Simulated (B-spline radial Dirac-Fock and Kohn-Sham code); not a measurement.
**X-ray scattering factor of As¹¹⁺**

System: arsenic as As¹¹⁺, 1s2 2s2 2p6 3s2 3p6 3d4.

Input of the calculation (task.json; shells as n, l, electrons):

```json
{"items": [{
  "Z": 33,
  "q": 11,
  "cfg": [[1, 0, 2], [2, 0, 2], [2, 1, 6], [3, 0, 2], [3, 1, 6], [3, 2, 4]],
  "A": 75,
  "rrms": 4.0968,
  "do": ["scatter"],
  "s": [0.0, 0.09, 0.11, 0.14, 0.17, 0.2, 0.25, 0.31, 0.37, 0.46, 0.56, 0.69, 0.84, 1.03, 1.26, 1.54, 1.89, 2.31, 2.83, 3.47, 4.25, 5.2, 6.36],
  "pz": [0, 0.1, 0.15, 0.21, 0.31, 0.46, 0.67, 0.98, 1.4, 2.1, 3.1, 4.5, 6.6, 9.6, 14.0, 21.0, 30.0, 44.0, 64.0, 94.0, 140.0],
  "hv_scatter": [5000, 8047.8, 10000, 17479.3, 20000, 100000, 200000, 500000]
}]}
```

Run with: `python xray_run.py task.json out`

Model: relativistic Hartree-Fock (Dirac-Fock) wave functions, averaged over the configuration. Program: a radial B-spline solver. f₀ is the Fourier transform of the spherical electron density, S the Waller-Hartree incoherent function, and s = sin θ/λ.

| s (Å⁻¹) | f₀ | S |
| --- | --- | --- |
| 0 | 22.000 | 0.000 |
| 0.09 | 21.728 | 0.263 |
| 0.11 | 21.596 | 0.390 |
| 0.14 | 21.351 | 0.624 |
| 0.17 | 21.054 | 0.906 |
| 0.2 | 20.708 | 1.232 |
| 0.25 | 20.034 | 1.856 |
| 0.31 | 19.092 | 2.709 |
| 0.37 | 18.044 | 3.634 |
| 0.46 | 16.364 | 5.070 |
| 0.56 | 14.485 | 6.625 |
| 0.69 | 12.236 | 8.461 |
| 0.84 | 10.116 | 10.250 |
| 1.03 | 8.223 | 12.045 |
| 1.26 | 6.844 | 13.674 |
| 1.54 | 5.866 | 15.136 |
| 1.89 | 4.964 | 16.518 |
| 2.31 | 3.962 | 17.780 |
| 2.83 | 2.907 | 18.885 |
| 3.47 | 2.042 | 19.739 |
| 4.25 | 1.501 | 20.359 |
| 5.2 | 1.206 | 20.841 |
| 6.36 | 1.004 | 21.243 |

f₀ starts at the number of electrons, 22, and has fallen to half at s ≈ 0.78 Å⁻¹. The sum of ⟨r²⟩ over the electrons is 4.597 bohr².
